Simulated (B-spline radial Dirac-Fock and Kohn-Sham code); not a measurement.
Method: relativistic Hartree-Fock (Dirac-Fock) wave functions, averaged over the configuration. Computed with an atomic code on a B-spline grid.

Q: This computed X-ray form factor belongs to an atom or ion in its tabulated ground configuration. Which?

```
sin θ/λ (Å⁻¹)      f₀
         0.05  45.954
         0.08  45.882
         0.13  45.690
         0.17  45.472
         0.21  45.198
         0.27  44.687
         0.34  43.945
         0.87  34.872
         1.39  25.135
```

A: U⁴⁶⁺, with 46 electrons in [Kr] 4d10. f₀ tends to the number of electrons as s goes to zero, which the first rows give only roughly, and the rate of fall reflects the nuclear charge, 92.

Q: This computed X-ray form factor belongs to an atom or ion in its tabulated ground configuration. Which?

```
sin θ/λ (Å⁻¹)      f₀
          0.5  23.792
          0.6  23.286
          0.7  22.707
          0.8  22.065
          0.9  21.368
          1.1  19.850
            2  12.756
          3.5   6.446
            6   3.769
```

A: Hf⁴⁷⁺, with 25 electrons in [Ar] 3d7. f₀ tends to the number of electrons as s goes to zero, which the first rows give only roughly, and the rate of fall reflects the nuclear charge, 72.

Q: This computed X-ray form factor belongs to an atom or ion in its tabulated ground configuration. Which?

```csv
sin θ/λ (Å⁻¹),f₀
0.11,69.551
0.13,68.995
0.16,68.012
0.3,61.654
0.68,42.224
1.01,30.987
1.24,25.428
1.52,20.509
5.13,5.296
```

A: Po¹³⁺, with 71 electrons in [Xe] 4f14 5d3. f₀ tends to the number of electrons as s goes to zero, which the first rows give only roughly, and the rate of fall reflects the nuclear charge, 84.

Q: This computed X-ray form factor belongs to an atom or ion in its tabulated ground configuration. Which?

```csv
sin θ/λ (Å⁻¹),f₀
0.05,22.983
0.45,21.654
0.5,21.355
0.6,20.686
0.8,19.116
0.9,18.249
1.1,16.437
1.4,13.749
3.5,5.262
```

A: Nd³⁷⁺, with 23 electrons in [Ar] 3d5. f₀ tends to the number of electrons as s goes to zero, which the first rows give only roughly, and the rate of fall reflects the nuclear charge, 60.
